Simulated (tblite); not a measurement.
A geometry optimisation, step by step.

C7H13Ga.
Bonds: C1–C2 (double), C2–C3, C3–Ga4, Ga4–C5, C5–C6, C6–C7, C7–C8, Ga4–C8. Hydrogens: H9, H10 on C1; H11 on C2; H12, H13 on C3; H14, H15 on C5; H16, H17 on C6; H18, H19 on C7; H20, H21 on C8.

Computed with GFN2-xTB (tblite), gas phase: L-BFGS steps from a force-field or distance-geometry start until the largest atomic force falls under 0.01 eV/Å. 10 of its 189 geometries are shown.

Step 0: E = -616.9983 eV, largest atomic force 2.675 eV/Å
```
atom  x, y, z in Å  |  force x, y, z in eV/Å
C1      2.877    0.561    0.104    0.371   0.320   0.037
C2      2.873   -0.730   -0.175    1.461   0.216   0.204
C3      1.699   -1.569   -0.386    0.359  -1.711  -0.619
Ga4     0.077   -0.563   -0.259   -1.872   1.333  -0.048
C5     -1.964   -0.760   -0.879    2.064  -1.087  -1.310
C6     -2.307    0.628   -0.482   -0.735   0.329   0.370
C7     -1.808    0.661    0.961   -1.066   0.873   0.685
C8     -0.407    1.173    0.811    1.009  -0.452  -0.102
H9      1.979    1.159    0.193    0.075  -0.082  -0.067
H10     3.817    1.078    0.257   -0.176  -0.030  -0.010
H11     3.854   -1.217   -0.226   -0.198  -0.063  -0.065
H12     1.793   -2.207   -1.309    0.087   0.227   0.777
H13     1.527   -2.241    0.484    0.539  -0.271  -0.299
H14    -1.861   -0.946   -1.964   -0.851  -0.140   0.217
H15    -2.466   -1.544   -0.318   -0.438   0.057  -0.483
H16    -1.714    1.378   -1.071   -1.038  -0.574   0.148
H17    -3.382    0.836   -0.494    0.021   0.105  -0.389
H18    -1.811   -0.409    1.307   -0.234   1.038   0.446
H19    -2.462    1.297    1.605    0.395  -0.398  -0.215
H20    -0.413    2.009    0.086    0.242   0.205   0.884
H21     0.089    1.424    1.754   -0.013   0.105  -0.160
```

Step 21: E = -618.2583 eV, largest atomic force 0.190 eV/Å
```
atom  x, y, z in Å  |  force x, y, z in eV/Å
C1      3.071    0.514    0.063    0.032  -0.070  -0.021
C2      3.082   -0.788   -0.162   -0.066  -0.070  -0.005
C3      1.851   -1.618   -0.356   -0.139   0.011  -0.027
Ga4     0.085   -0.477   -0.320    0.003  -0.114  -0.016
C5     -1.873   -0.744   -0.985   -0.108   0.003  -0.041
C6     -2.507    0.547   -0.450   -0.007  -0.025   0.009
C7     -1.957    0.859    0.954   -0.044   0.066  -0.041
C8     -0.455    1.128    0.853   -0.004   0.034   0.125
H9      2.128    1.049    0.124    0.120   0.049  -0.029
H10     3.978    1.082    0.200   -0.022  -0.001   0.011
H11     4.026   -1.327   -0.203   -0.009   0.032  -0.012
H12     1.917   -2.185   -1.298    0.035   0.070   0.015
H13     1.802   -2.387    0.433   -0.006   0.086  -0.034
H14    -2.035   -0.838   -2.062    0.040  -0.006  -0.036
H15    -2.353   -1.611   -0.517    0.023  -0.039   0.022
H16    -2.254    1.379   -1.121   -0.016  -0.057   0.121
H17    -3.601    0.493   -0.391    0.072  -0.142  -0.103
H18    -2.142   -0.007    1.609    0.027   0.115  -0.122
H19    -2.504    1.713    1.365    0.051   0.035   0.048
H20    -0.286    2.124    0.427    0.010  -0.040  -0.006
H21     0.019    1.113    1.836    0.008   0.061   0.141
```

Step 42: E = -618.2998 eV, largest atomic force 0.116 eV/Å
```
atom  x, y, z in Å  |  force x, y, z in eV/Å
C1      3.147    0.500    0.024    0.014  -0.017  -0.011
C2      3.087   -0.804   -0.183   -0.003   0.008   0.015
C3      1.825   -1.583   -0.388    0.065   0.013   0.013
Ga4     0.083   -0.468   -0.240   -0.037   0.080   0.076
C5     -1.833   -0.767   -0.969    0.007   0.016   0.017
C6     -2.518    0.505   -0.446    0.025  -0.001   0.018
C7     -2.010    0.901    0.955    0.071  -0.011   0.009
C8     -0.495    1.129    0.943    0.047  -0.001  -0.032
H9      2.248    1.111    0.047    0.050  -0.064  -0.005
H10     4.085    1.009    0.184   -0.035  -0.006  -0.029
H11     4.008   -1.385   -0.195   -0.049   0.018   0.001
H12     1.856   -2.102   -1.357    0.029   0.012  -0.016
H13     1.785   -2.383    0.368   -0.007  -0.024  -0.019
H14    -1.938   -0.840   -2.056    0.004  -0.003   0.014
H15    -2.302   -1.663   -0.545   -0.018   0.037   0.032
H16    -2.296    1.332   -1.128   -0.033   0.006  -0.002
H17    -3.604    0.388   -0.395   -0.011  -0.024  -0.075
H18    -2.241    0.087    1.651   -0.038   0.011  -0.002
H19    -2.546    1.797    1.285   -0.004  -0.038   0.016
H20    -0.266    2.101    0.487   -0.030   0.009  -0.006
H21    -0.083    1.152    1.957   -0.047  -0.020  -0.014
```

Step 63: E = -618.3139 eV, largest atomic force 0.027 eV/Å
```
atom  x, y, z in Å  |  force x, y, z in eV/Å
C1      3.213    0.469   -0.024    0.002  -0.001   0.001
C2      3.109   -0.838   -0.178   -0.004  -0.008  -0.004
C3      1.824   -1.566   -0.398   -0.026   0.007   0.001
Ga4     0.098   -0.430   -0.130    0.006   0.000  -0.007
C5     -1.784   -0.777   -0.917   -0.002   0.004   0.005
C6     -2.506    0.498   -0.461   -0.008   0.015   0.003
C7     -2.062    0.910    0.957   -0.007   0.000   0.007
C8     -0.553    1.174    1.004    0.001  -0.008  -0.003
H9      2.329    1.099   -0.027   -0.005   0.011  -0.010
H10     4.162    0.960    0.111    0.007   0.010   0.008
H11     4.005   -1.454   -0.161    0.012  -0.004   0.009
H12     1.803   -1.965   -1.423    0.003   0.003  -0.003
H13     1.784   -2.448    0.257    0.007  -0.003  -0.001
H14    -1.845   -0.890   -2.003   -0.007  -0.006   0.002
H15    -2.268   -1.657   -0.478    0.001   0.000   0.005
H16    -2.264    1.318   -1.145    0.013   0.003  -0.008
H17    -3.592    0.367   -0.471    0.000  -0.007  -0.003
H18    -2.309    0.092    1.643    0.000   0.001   0.004
H19    -2.631    1.791    1.269    0.006  -0.002  -0.004
H20    -0.330    2.142    0.539   -0.004  -0.006   0.002
H21    -0.196    1.224    2.037    0.004  -0.008  -0.003
```

Step 84: E = -618.3168 eV, largest atomic force 0.037 eV/Å
```
atom  x, y, z in Å  |  force x, y, z in eV/Å
C1      3.232    0.479   -0.052   -0.004   0.004  -0.003
C2      3.110   -0.833   -0.144   -0.003   0.001   0.001
C3      1.831   -1.546   -0.438   -0.013   0.027   0.022
Ga4     0.094   -0.434   -0.138   -0.019  -0.013  -0.014
C5     -1.803   -0.798   -0.889    0.016  -0.009   0.007
C6     -2.499    0.502   -0.469    0.015   0.001   0.004
C7     -2.073    0.913    0.955    0.018   0.000   0.005
C8     -0.559    1.151    1.024    0.003   0.004  -0.005
H9      2.366    1.125   -0.165   -0.005   0.003  -0.004
H10     4.179    0.959    0.133   -0.013   0.006   0.001
H11     3.988   -1.461   -0.020    0.001  -0.007   0.011
H12     1.836   -1.889   -1.484   -0.008   0.006  -0.005
H13     1.771   -2.459    0.170    0.009  -0.030  -0.007
H14    -1.895   -0.960   -1.966    0.007   0.010  -0.004
H15    -2.286   -1.650   -0.397   -0.005  -0.005  -0.004
H16    -2.210    1.306   -1.154   -0.004   0.011  -0.015
H17    -3.588    0.406   -0.508    0.000  -0.010   0.015
H18    -2.346    0.105    1.642   -0.007   0.001  -0.004
H19    -2.630    1.807    1.251    0.008  -0.002   0.009
H20    -0.319    2.129    0.589    0.014  -0.002  -0.003
H21    -0.209    1.164    2.060   -0.009   0.005  -0.008
```

Step 104: E = -618.3318 eV, largest atomic force 0.224 eV/Å
```
atom  x, y, z in Å  |  force x, y, z in eV/Å
C1      3.155    0.518   -0.131   -0.034   0.024   0.014
C2      2.990   -0.786    0.047    0.081  -0.036  -0.102
C3      1.842   -1.540   -0.531    0.069  -0.041  -0.016
Ga4     0.051   -0.578   -0.095   -0.032  -0.002  -0.013
C5     -1.865   -0.869   -0.824    0.009   0.005   0.003
C6     -2.450    0.504   -0.467   -0.004  -0.009   0.040
C7     -2.003    0.931    0.949    0.007  -0.002   0.045
C8     -0.476    1.058    1.043   -0.062   0.011  -0.012
H9      2.417    1.107   -0.678    0.147  -0.122   0.059
H10     4.021    1.039    0.242   -0.059   0.039   0.000
H11     3.735   -1.346    0.613   -0.193   0.068  -0.092
H12     1.876   -1.520   -1.631    0.082  -0.009   0.073
H13     1.845   -2.592   -0.227    0.016   0.031   0.008
H14    -1.964   -1.075   -1.893    0.015   0.030  -0.022
H15    -2.415   -1.657   -0.298   -0.005   0.020   0.018
H16    -2.100    1.255   -1.185    0.038  -0.023   0.029
H17    -3.542    0.494   -0.510   -0.031  -0.005   0.027
H18    -2.334    0.163    1.656   -0.061   0.019  -0.019
H19    -2.500    1.871    1.213    0.023  -0.026   0.001
H20    -0.151    2.016    0.622    0.028  -0.042   0.032
H21    -0.141    1.022    2.086   -0.033   0.071  -0.072
```

Step 125: E = -618.3485 eV, largest atomic force 0.037 eV/Å
```
atom  x, y, z in Å  |  force x, y, z in eV/Å
C1      3.128    0.541   -0.146   -0.009  -0.003   0.013
C2      2.921   -0.748    0.089    0.009  -0.008  -0.002
C3      1.875   -1.549   -0.595   -0.032   0.012   0.004
Ga4     0.032   -0.660   -0.118    0.009   0.019  -0.030
C5     -1.911   -0.880   -0.812   -0.003  -0.010  -0.002
C6     -2.447    0.508   -0.443    0.005  -0.006   0.003
C7     -1.969    0.930    0.962   -0.007  -0.008   0.003
C8     -0.439    0.993    1.029   -0.007   0.002  -0.001
H9      2.530    1.073   -0.877    0.023  -0.012  -0.001
H10     3.898    1.103    0.354    0.007  -0.004  -0.018
H11     3.521   -1.260    0.832    0.009   0.003   0.024
H12     1.965   -1.469   -1.684   -0.011   0.022   0.002
H13     1.927   -2.608   -0.330   -0.006   0.015   0.008
H14    -2.020   -1.073   -1.883   -0.011   0.008  -0.001
H15    -2.479   -1.653   -0.283   -0.007  -0.008   0.002
H16    -2.079    1.245   -1.166   -0.003  -0.006   0.008
H17    -3.541    0.532   -0.469    0.013  -0.006  -0.005
H18    -2.335    0.191    1.682   -0.001  -0.008   0.002
H19    -2.418    1.894    1.216    0.011  -0.004  -0.001
H20    -0.082    1.925    0.578    0.010   0.001  -0.002
H21    -0.088    0.983    2.064    0.000   0.003  -0.005
```

Step 146: E = -618.3600 eV, largest atomic force 0.081 eV/Å
```
atom  x, y, z in Å  |  force x, y, z in eV/Å
C1      3.377    0.489   -0.218   -0.004   0.006  -0.011
C2      2.857   -0.681    0.133    0.027  -0.042   0.011
C3      1.862   -1.431   -0.669    0.037   0.061   0.038
Ga4    -0.010   -0.654   -0.135    0.031   0.017   0.009
C5     -1.961   -0.926   -0.769    0.013  -0.013   0.005
C6     -2.488    0.472   -0.427   -0.020  -0.013   0.005
C7     -2.014    0.914    0.973    0.004   0.013  -0.009
C8     -0.484    0.969    1.048    0.021  -0.023  -0.013
H9      3.117    0.955   -1.156   -0.010   0.019  -0.028
H10     4.088    1.015    0.396   -0.003  -0.040   0.012
H11     3.142   -1.131    1.079   -0.006   0.014   0.010
H12     1.980   -1.231   -1.740    0.007  -0.030  -0.007
H13     1.918   -2.508   -0.493    0.002  -0.010  -0.023
H14    -2.102   -1.159   -1.828   -0.014   0.021  -0.020
H15    -2.503   -1.683   -0.193   -0.026  -0.008   0.002
H16    -2.109    1.193   -1.161   -0.014  -0.008   0.016
H17    -3.580    0.503   -0.458   -0.026   0.001  -0.013
H18    -2.392    0.193    1.706    0.013   0.008  -0.021
H19    -2.455    1.887    1.203   -0.020   0.012   0.025
H20    -0.113    1.910    0.626   -0.015  -0.015   0.014
H21    -0.137    0.921    2.083    0.001   0.030  -0.002
```

Step 167: E = -618.3681 eV, largest atomic force 0.072 eV/Å
```
atom  x, y, z in Å  |  force x, y, z in eV/Å
C1      3.649    0.352   -0.265   -0.019  -0.045   0.027
C2      2.895   -0.660    0.147    0.046   0.046  -0.032
C3      1.858   -1.322   -0.673   -0.020  -0.022   0.004
Ga4    -0.016   -0.539   -0.146    0.014   0.002  -0.033
C5     -1.952   -0.914   -0.777   -0.046   0.005  -0.008
C6     -2.575    0.435   -0.398   -0.019   0.003  -0.016
C7     -2.105    0.890    0.997    0.004  -0.016   0.011
C8     -0.580    1.052    1.039   -0.015   0.032   0.020
H9      3.556    0.755   -1.261    0.015  -0.001  -0.004
H10     4.394    0.797    0.370    0.004   0.047   0.008
H11     3.017   -1.038    1.157    0.002  -0.020  -0.004
H12     2.010   -1.134   -1.742   -0.003   0.000   0.021
H13     1.844   -2.403   -0.504   -0.012  -0.028  -0.004
H14    -2.098   -1.120   -1.841    0.029  -0.015   0.007
H15    -2.446   -1.718   -0.220    0.017  -0.008  -0.009
H16    -2.269    1.193   -1.128   -0.004   0.013  -0.002
H17    -3.667    0.380   -0.407   -0.027   0.015   0.000
H18    -2.408    0.125    1.719   -0.001   0.007   0.021
H19    -2.615    1.822    1.262    0.025  -0.025  -0.006
H20    -0.289    2.014    0.601   -0.002   0.014  -0.016
H21    -0.214    1.050    2.068    0.013  -0.003   0.016
```

Step 188: E = -618.3722 eV, largest atomic force 0.010 eV/Å
```
atom  x, y, z in Å  |  force x, y, z in eV/Å
C1      3.643    0.338   -0.249   -0.002  -0.001   0.000
C2      2.901   -0.680    0.168    0.001   0.001   0.004
C3      1.862   -1.352   -0.643    0.001   0.008   0.004
Ga4    -0.004   -0.499   -0.191   -0.005   0.006  -0.004
C5     -1.947   -0.880   -0.819    0.010   0.000   0.000
C6     -2.601    0.436   -0.380    0.000  -0.002  -0.001
C7     -2.091    0.872    1.009   -0.003  -0.001  -0.003
C8     -0.574    1.096    0.993    0.000   0.000   0.001
H9      3.549    0.731   -1.250   -0.002  -0.002   0.005
H10     4.380    0.804    0.382   -0.002  -0.004   0.000
H11     3.028   -1.052    1.180   -0.006   0.002  -0.005
H12     2.035   -1.208   -1.714    0.001  -0.003  -0.008
H13     1.814   -2.426   -0.434    0.004  -0.005  -0.001
H14    -2.085   -1.047   -1.891   -0.001  -0.004   0.002
H15    -2.412   -1.722   -0.296    0.003  -0.001   0.001
H16    -2.350    1.224   -1.099   -0.001   0.002   0.002
H17    -3.690    0.345   -0.348   -0.003   0.000  -0.002
H18    -2.335    0.081    1.726    0.001   0.002   0.001
H19    -2.624    1.777    1.316    0.005   0.002   0.002
H20    -0.340    2.062    0.532   -0.002   0.003   0.001
H21    -0.167    1.117    2.007    0.001  -0.001   0.001
```

Problem. Summarise the path.

Solution. The energy falls by 132.56 kJ/mol from step 0 to step 188; nine tenths of that is first reached at step 19. It rises by more than 0.2 meV at steps 96, 107 and 136. The largest force goes from 2.675 to 0.010 eV/Å. Among the bonds C3–Ga4 changes most, from 1.913 to 2.101 Å; the atoms move by 0.808 Å rms after alignment.

Problem. Follow the three bonds and two angles with the largest change from start to end.

Solution. 
| step | E above end (kJ/mol) | largest force (eV/Å) | C3–Ga4 (Å) | Ga4–C5 (Å) | C5–C6 (Å) | Ga4–C5–H14 (°) | Ga4–C3–H13 (°) |
| --- | --- | --- | --- | --- | --- | --- | --- |
| 0 | 132.56 | 2.675 | 1.913 | 2.142 | 1.483 | 102.2 | 97.7 |
| 8 | 39.99 | 0.619 | 2.026 | 2.113 | 1.532 | 118.1 | 108.6 |
| 16 | 16.17 | 0.248 | 2.090 | 2.100 | 1.527 | 120.1 | 111.8 |
| 25 | 9.31 | 0.124 | 2.095 | 2.084 | 1.534 | 116.4 | 108.9 |
| 33 | 7.97 | 0.094 | 2.078 | 2.075 | 1.533 | 117.9 | 107.5 |
| 41 | 7.12 | 0.084 | 2.075 | 2.074 | 1.535 | 116.8 | 108.0 |
| 49 | 6.13 | 0.095 | 2.075 | 2.072 | 1.534 | 115.3 | 108.6 |
| 57 | 5.68 | 0.042 | 2.082 | 2.069 | 1.533 | 116.0 | 109.4 |
| 65 | 5.60 | 0.021 | 2.083 | 2.069 | 1.534 | 116.6 | 109.5 |
| 74 | 5.53 | 0.027 | 2.082 | 2.069 | 1.534 | 117.2 | 109.6 |
| 82 | 5.38 | 0.025 | 2.083 | 2.070 | 1.533 | 117.3 | 108.6 |
| 90 | 5.24 | 0.040 | 2.083 | 2.069 | 1.533 | 117.2 | 108.7 |
| 98 | 4.71 | 0.061 | 2.084 | 2.073 | 1.534 | 117.3 | 110.2 |
| 106 | 3.54 | 0.107 | 2.082 | 2.069 | 1.534 | 117.0 | 112.6 |
| 114 | 2.61 | 0.057 | 2.093 | 2.074 | 1.533 | 116.3 | 112.8 |
| 123 | 2.35 | 0.043 | 2.101 | 2.077 | 1.533 | 116.1 | 113.1 |
| 131 | 2.12 | 0.056 | 2.099 | 2.077 | 1.533 | 115.9 | 113.4 |
| 139 | 1.58 | 0.138 | 2.091 | 2.073 | 1.533 | 117.0 | 112.5 |
| 147 | 1.14 | 0.087 | 2.096 | 2.070 | 1.532 | 116.3 | 111.3 |
| 155 | 0.86 | 0.071 | 2.100 | 2.076 | 1.533 | 116.3 | 110.8 |
| 163 | 0.67 | 0.071 | 2.100 | 2.076 | 1.533 | 116.9 | 109.2 |
| 172 | 0.16 | 0.046 | 2.100 | 2.076 | 1.532 | 116.2 | 108.3 |
| 180 | 0.04 | 0.020 | 2.101 | 2.077 | 1.533 | 116.5 | 108.3 |
| 188 | 0.00 | 0.010 | 2.101 | 2.077 | 1.533 | 116.3 | 108.6 |

What follows is the cost of the whole relaxation. Hardware: an Arm Neoverse N1 with one thread, no GPU, shared host with 64 logical CPUs at a one-minute load of 56. Cost: 2.6 s of wall time.
